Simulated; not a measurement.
## Nudged elastic band run: AlCl4H4O2Ta

The input (input.yaml):

```yaml
crystal:
  periodic: [false, false, false]
  atoms:
    - { symbol: Ta, position_ang: [0.236107, 0.079603, -0.022775] }
    - { symbol: O, position_ang: [1.71664, -0.835658, 0.684757] }
    - { symbol: H, position_ang: [2.335085, -0.685675, 1.449335] }
    - { symbol: Cl, position_ang: [-0.457205, 0.107914, 2.674442] }
    - { symbol: Cl, position_ang: [0.982229, 0.210435, -2.190726] }
    - { symbol: Cl, position_ang: [-1.386196, 1.794802, -0.245288] }
    - { symbol: Cl, position_ang: [-1.253365, -1.672156, -0.171581] }
    - { symbol: O, position_ang: [1.278574, 1.710793, 0.913665] }
    - { symbol: Al, position_ang: [1.460758, 1.32365, 2.759119] }
    - { symbol: H, position_ang: [2.679504, 0.264066, 2.825736] }
    - { symbol: H, position_ang: [1.371077, 2.644012, 3.638317] }
    - { symbol: H, position_ang: [0.822191, 2.558314, 0.7263] }
basis:
  gaussian: { orbitals: def2-SVP }
hamiltonian:
  xc: pbe
neb:
  order_check: false
  images: 9
  f_tol: 0.05
  max_iterations: 51
  final_atoms:
    - { symbol: Ta, position_ang: [0.07722018, 0.62753003, -0.00996176] }
    - { symbol: O, position_ang: [1.91011125, -0.48038941, 0.67499613] }
    - { symbol: H, position_ang: [1.74629022, -1.42668403, 0.8720884] }
    - { symbol: Cl, position_ang: [-0.50363447, 0.36829779, 2.70657099] }
    - { symbol: Cl, position_ang: [0.89098385, 0.78765204, -2.1501855] }
    - { symbol: Cl, position_ang: [-1.98255147, 1.59772892, -0.34202654] }
    - { symbol: Cl, position_ang: [-0.67488419, -1.63261116, -0.0117239] }
    - { symbol: O, position_ang: [0.98375346, 1.98386004, 0.85187148] }
    - { symbol: Al, position_ang: [1.26362119, 1.80897231, 2.66642199] }
    - { symbol: H, position_ang: [2.57326828, 0.81994441, 2.70624021] }
    - { symbol: H, position_ang: [1.15780781, 3.09423296, 3.58836408] }
    - { symbol: H, position_ang: [2.34341289, -0.04843389, 1.48864542] }
  initial_path:
    images:
      - { positions_ang: [[0.236107, 0.079603, -0.022775], [1.71664, -0.835658, 0.684757], [2.335085, -0.685675, 1.449335], [-0.457205, 0.107914, 2.674442], [0.982229, 0.210435, -2.190726], [-1.386196, 1.794802, -0.245288], [-1.253365, -1.672156, -0.171581], [1.278574, 1.710793, 0.913665], [1.460758, 1.32365, 2.759119], [2.679504, 0.264066, 2.825736], [1.371077, 2.644012, 3.638317], [0.822191, 2.558314, 0.7263]] }
      - { positions_ang: [[0.19777881, 0.06877731, -0.02738802], [1.85493286, -0.68201537, 0.5679499], [2.40298951, -0.66973184, 1.34196222], [-0.38731836, 0.0946034, 2.62343614], [0.82512397, 0.17026561, -2.25479937], [-1.32949012, 1.87808273, -0.22238333], [-1.25704623, -1.75040811, -0.15999702], [1.17660258, 1.73197332, 0.97862131], [1.42116669, 1.40198178, 2.79640167], [2.43259267, 0.27567662, 2.98527329], [1.39956382, 2.71912956, 3.6634073], [1.04850279, 2.26176499, 0.74881692]] }
      - { positions_ang: [[0.15945062, 0.05795161, -0.03200103], [1.99322571, -0.52837274, 0.45114279], [2.47089401, -0.65378869, 1.23458943], [-0.31743171, 0.0812928, 2.57243028], [0.66801895, 0.13009623, -2.31887274], [-1.27278424, 1.96136346, -0.19947866], [-1.26072745, -1.82866022, -0.14841305], [1.07463116, 1.75315364, 1.04357763], [1.38157538, 1.48031357, 2.83368435], [2.18568134, 0.28728723, 3.14481057], [1.42805064, 2.79424712, 3.6884976], [1.27481459, 1.96521598, 0.77133383]] }
      - { positions_ang: [[0.12112243, 0.04712592, -0.03661405], [2.13151857, -0.37473011, 0.33433569], [2.53879852, -0.63784553, 1.12721665], [-0.24754507, 0.0679822, 2.52142442], [0.51091392, 0.08992684, -2.38294612], [-1.21607835, 2.0446442, -0.17657399], [-1.26440868, -1.90691234, -0.13682907], [0.97265974, 1.77433397, 1.10853394], [1.34198407, 1.55864535, 2.87096702], [1.93877002, 0.29889785, 3.30434786], [1.45653746, 2.86936468, 3.7135879], [1.50112638, 1.66866697, 0.79385075]] }
      - { positions_ang: [[0.08279424, 0.03630023, -0.04122707], [2.26981142, -0.22108747, 0.21752858], [2.60670303, -0.62190238, 1.01984387], [-0.17765842, 0.0546716, 2.47041856], [0.35380889, 0.04975746, -2.44701949], [-1.15937247, 2.12792493, -0.15366932], [-1.2680899, -1.98516445, -0.12524509], [0.87068831, 1.79551429, 1.17349025], [1.30239276, 1.63697713, 2.90824969], [1.69185869, 0.31050847, 3.46388514], [1.48502428, 2.94448224, 3.73867821], [1.72743818, 1.37211796, 0.81636767]] }
      - { positions_ang: [[0.04446604, 0.02547454, -0.04584008], [2.40810428, -0.06744484, 0.10072148], [2.67460753, -0.60595922, 0.91247108], [-0.10777178, 0.041361, 2.4194127], [0.19670387, 0.00958807, -2.51109286], [-1.10266659, 2.21120566, -0.13076464], [-1.27177113, -2.06341656, -0.11366112], [0.76871689, 1.81669461, 1.23844656], [1.26280145, 1.71530891, 2.94553236], [1.44494736, 0.32211909, 3.62342243], [1.5135111, 3.01959979, 3.76376851], [1.95374997, 1.07556895, 0.83888458]] }
      - { positions_ang: [[0.05101687, 0.14588563, -0.03866442], [2.30850567, -0.15003376, 0.21557641], [2.48894407, -0.77010418, 0.90439455], [-0.18694432, 0.10674836, 2.47684436], [0.33555986, 0.16520087, -2.43891139], [-1.27864356, 2.08851031, -0.17301702], [-1.15239374, -1.97725548, -0.09327367], [0.81172421, 1.8501277, 1.16113155], [1.2629654, 1.73404159, 2.88971029], [1.67061154, 0.42168415, 3.43998598], [1.44237045, 3.03452643, 3.72868762], [2.03168255, 0.85076839, 0.96883675]] }
      - { positions_ang: [[0.0575677, 0.26629673, -0.03148876], [2.20890707, -0.23262267, 0.33043134], [2.30328061, -0.93424914, 0.89631801], [-0.26611685, 0.17213571, 2.53427602], [0.47441586, 0.32081366, -2.36672992], [-1.45462054, 1.96581496, -0.2152694], [-1.03301635, -1.8910944, -0.07288623], [0.85473152, 1.88356078, 1.08381653], [1.26312934, 1.75277427, 2.83388821], [1.89627573, 0.52124921, 3.25654954], [1.37122979, 3.04945306, 3.69360673], [2.10961514, 0.62596782, 1.09878892]] }
      - { positions_ang: [[0.06411852, 0.38670783, -0.02431309], [2.10930846, -0.31521159, 0.44528627], [2.11761714, -1.09839411, 0.88824148], [-0.34528939, 0.23752307, 2.59170768], [0.61327186, 0.47642645, -2.29454845], [-1.63059752, 1.84311962, -0.25752178], [-0.91363897, -1.80493332, -0.05249878], [0.89773883, 1.91699387, 1.00650151], [1.26329329, 1.77150695, 2.77806614], [2.12193991, 0.62081428, 3.07311309], [1.30008913, 3.06437969, 3.65852585], [2.18754772, 0.40116725, 1.22874108]] }
      - { positions_ang: [[0.07066935, 0.50711893, -0.01713743], [2.00970986, -0.3978005, 0.5601412], [1.93195368, -1.26253907, 0.88016494], [-0.42446193, 0.30291043, 2.64913933], [0.75212786, 0.63203924, -2.22236697], [-1.80657449, 1.72042427, -0.29977416], [-0.79426158, -1.71877224, -0.03211134], [0.94074615, 1.95042695, 0.9291865], [1.26345724, 1.79023963, 2.72224406], [2.3476041, 0.72037934, 2.88967665], [1.22894847, 3.07930632, 3.62344496], [2.2654803, 0.17636668, 1.35869325]] }
      - { positions_ang: [[0.07722018, 0.62753003, -0.00996176], [1.91011125, -0.48038941, 0.67499613], [1.74629022, -1.42668403, 0.8720884], [-0.50363447, 0.36829779, 2.70657099], [0.89098385, 0.78765204, -2.1501855], [-1.98255147, 1.59772892, -0.34202654], [-0.67488419, -1.63261116, -0.0117239], [0.98375346, 1.98386004, 0.85187148], [1.26362119, 1.80897231, 2.66642199], [2.57326828, 0.81994441, 2.70624021], [1.15780781, 3.09423296, 3.58836408], [2.34341289, -0.04843389, 1.48864542]] }
```

Launched with:

```bash
$ dft run input.yaml --threads 4 --pin off --max-ram 5120MiB --backend cpu --events-out ev --progress --plain --runs-dir out
```

Output, in part (warnings, iteration lines, the closing report on the highest movable image, with atoms numbered from 0):

```
NEB end point (image 0): max|allowed force component| = 2.090e-2 eV/Å (the criterion of neb.relax_end_points is 1.000e-2)
NEB end point (image 10): max|allowed force component| = 1.898e-2 eV/Å (the criterion of neb.relax_end_points is 1.000e-2)
NEB iter   1: max|band force component| = 2.499e2 eV/Å  barrier→ = 49.4229 eV  barrier← = 49.4974 eV  Δτ_max = 0.2000 Å  (422 SCF iters)
NEB iter   2: max|band force component| = 4.340e1 eV/Å  barrier→ = 7.8003 eV  barrier← = 7.8748 eV  Δτ_max = 0.2000 Å  (370 SCF iters)
NEB iter   3: max|band force component| = 2.899e1 eV/Å  barrier→ = 5.0175 eV  barrier← = 5.0920 eV  Δτ_max = 0.1969 Å  (351 SCF iters)
NEB iter   4: max|band force component| = 1.093e1 eV/Å  barrier→ = 2.5356 eV  barrier← = 2.6102 eV  Δτ_max = 0.2000 Å  (337 SCF iters)
NEB iter   5: max|band force component| = 5.771e0 eV/Å  barrier→ = 2.1840 eV  barrier← = 2.2585 eV  Δτ_max = 0.2000 Å  (332 SCF iters)
NEB iter   6: max|band force component| = 1.903e0 eV/Å  barrier→ = 2.1045 eV  barrier← = 2.1790 eV  Δτ_max = 0.2000 Å  (321 SCF iters)
NEB iter   7: max|band force component| = 2.021e0 eV/Å  barrier→ = 1.7045 eV  barrier← = 1.7790 eV  Δτ_max = 0.1010 Å  (326 SCF iters)
NEB iter   8: max|band force component| = 1.250e0 eV/Å  barrier→ = 1.4225 eV  barrier← = 1.4970 eV  Δτ_max = 0.1001 Å  (315 SCF iters)
NEB iter   9: max|band force component| = 6.592e-1 eV/Å  barrier→ = 1.3396 eV  barrier← = 1.4142 eV  Δτ_max = 0.1998 Å  (306 SCF iters)
NEB iter  10: max|band force component| = 6.884e-1 eV/Å  barrier→ = 1.2232 eV  barrier← = 1.2977 eV  CI = image 6  Δτ_max = 0.2000 Å  (312 SCF iters)
NEB iter  11: max|band force component| = 6.799e-1 eV/Å  barrier→ = 1.2252 eV  barrier← = 1.2998 eV  CI = image 6  Δτ_max = 0.2000 Å  (320 SCF iters)
NEB iter  12: max|band force component| = 1.041e0 eV/Å  barrier→ = 1.1169 eV  barrier← = 1.1914 eV  CI = image 6  Δτ_max = 0.1004 Å  (333 SCF iters)
NEB iter  13: max|band force component| = 5.735e-1 eV/Å  barrier→ = 1.0691 eV  barrier← = 1.1437 eV  CI = image 6  Δτ_max = 0.1987 Å  (309 SCF iters)
NEB iter  14: max|band force component| = 5.610e-1 eV/Å  barrier→ = 0.9624 eV  barrier← = 1.0369 eV  CI = image 6  Δτ_max = 0.1994 Å  (331 SCF iters)
NEB iter  15: max|band force component| = 3.751e-1 eV/Å  barrier→ = 0.9041 eV  barrier← = 0.9786 eV  CI = image 6  Δτ_max = 0.1992 Å  (321 SCF iters)
NEB iter  16: max|band force component| = 3.671e-1 eV/Å  barrier→ = 0.8849 eV  barrier← = 0.9594 eV  CI = image 6  Δτ_max = 0.1990 Å  (327 SCF iters)
NEB iter  17: max|band force component| = 2.491e-1 eV/Å  barrier→ = 0.8720 eV  barrier← = 0.9465 eV  CI = image 6  Δτ_max = 0.1999 Å  (311 SCF iters)
NEB iter  18: max|band force component| = 2.604e-1 eV/Å  barrier→ = 0.8662 eV  barrier← = 0.9408 eV  CI = image 6  Δτ_max = 0.0996 Å  (300 SCF iters)
NEB iter  19: max|band force component| = 9.632e-2 eV/Å  barrier→ = 0.8608 eV  barrier← = 0.9353 eV  CI = image 6  Δτ_max = 0.1742 Å  (303 SCF iters)
NEB iter  20: max|band force component| = 6.997e-2 eV/Å  barrier→ = 0.8584 eV  barrier← = 0.9330 eV  CI = image 6  Δτ_max = 0.1091 Å  (302 SCF iters)
NEB iter  21: max|band force component| = 8.581e-2 eV/Å  barrier→ = 0.8578 eV  barrier← = 0.9324 eV  CI = image 6  Δτ_max = 0.0558 Å  (301 SCF iters)
NEB iter  22: max|band force component| = 1.708e-1 eV/Å  barrier→ = 0.8577 eV  barrier← = 0.9322 eV  CI = image 6  Δτ_max = 0.0276 Å  (300 SCF iters)
NEB iter  23: max|band force component| = 9.478e-2 eV/Å  barrier→ = 0.8576 eV  barrier← = 0.9322 eV  CI = image 6  Δτ_max = 0.0276 Å  (301 SCF iters)
NEB iter  24: max|band force component| = 6.245e-2 eV/Å  barrier→ = 0.8576 eV  barrier← = 0.9321 eV  CI = image 6  Δτ_max = 0.0276 Å  (293 SCF iters)
NEB iter  25: max|band force component| = 5.131e-2 eV/Å  barrier→ = 0.8576 eV  barrier← = 0.9321 eV  CI = image 6  Δτ_max = 0.0277 Å  (278 SCF iters)
NEB iter  26: max|band force component| = 7.252e-2 eV/Å  barrier→ = 0.8575 eV  barrier← = 0.9321 eV  CI = image 6  Δτ_max = 0.0138 Å  (279 SCF iters)
NEB iter  27: max|band force component| = 5.619e-2 eV/Å  barrier→ = 0.8575 eV  barrier← = 0.9321 eV  CI = image 6  Δτ_max = 0.0138 Å  (281 SCF iters)
NEB iter  28: max|band force component| = 5.041e-2 eV/Å  barrier→ = 0.8575 eV  barrier← = 0.9321 eV  CI = image 6  Δτ_max = 0.0276 Å  (271 SCF iters)
NEB iter  29: max|band force component| = 4.545e-2 eV/Å  barrier→ = 0.8575 eV  barrier← = 0.9320 eV  CI = image 6  Δτ_max = 0.0000 Å  (574 SCF iters)
Total energy: -62359.70302517 eV, -2291.6768172501 hartree
Atom 0 at     0.134882     0.437241     0.074249 Å, force     0.000510     0.000320     0.000257 eV/Å
Atom 1 at     1.928280    -0.641937     0.349628 Å, force     0.001006     0.000007     0.002732 eV/Å
Atom 2 at     2.149938    -1.569715     0.547380 Å, force    -0.000015    -0.000192    -0.001837 eV/Å
Atom 3 at    -0.343870     0.004848     2.666651 Å, force     0.000113     0.000536     0.000320 eV/Å
Atom 4 at     0.588849     0.913833    -2.130579 Å, force    -0.000158    -0.000314    -0.000307 eV/Å
Atom 5 at    -1.586886     1.967539     0.247859 Å, force     0.000381     0.000125    -0.000969 eV/Å
Atom 6 at    -0.892121    -1.623915    -0.221236 Å, force    -0.000085     0.000012     0.000783 eV/Å
Atom 7 at     1.538704     1.472329     1.011317 Å, force    -0.000332    -0.000706    -0.001344 eV/Å
Atom 8 at     1.200814     1.759519     2.848202 Å, force    -0.000938    -0.000963     0.000821 eV/Å
Atom 9 at     2.452936     1.218856     3.677197 Å, force     0.000132    -0.000596    -0.000291 eV/Å
Atom 10 at     0.424865     3.126898     3.089520 Å, force     0.000360     0.000095     0.000499 eV/Å
Atom 11 at     2.189009     0.434605     0.881113 Å, force    -0.000973     0.001676    -0.000663 eV/Å
Dipole moment:     0.312185    -0.390266    -0.181584 e Å
```

The run converged. A vibrational analysis at the climbing image gives one clearly imaginary mode, 1144i cm⁻¹: a first-order saddle point. The orbitals stay closed-shell, which can raise the energy where a bond breaks towards radicals; this wasn't checked here.

Final band (atoms are numbered from 1 in the order of the input):

```
image  path coordinate (Å)  energy (kcal/mol)  O8–H12 (Å)  O2–H12 (Å)
    0                 0.00                0.0        0.98        3.51
    1                 0.93                1.2        0.98        3.59
    2                 1.86                3.0        0.98        3.62
    3                 2.79                4.0        0.97        3.47
    4                 3.73                4.1        0.98        2.83
    5                 4.66                6.0        0.98        2.21
    6                 5.60               19.8        1.23        1.23
    7                 6.26                5.5        2.00        0.99
    8                 6.92                1.6        2.49        0.98
    9                 7.58               -0.2        2.56        0.99
   10                 8.25               -1.7        2.53        1.02
```

Time of the run: 29 min on 4 threads of Arm Neoverse N1, with other jobs on the host, peak memory 0.32 GiB.
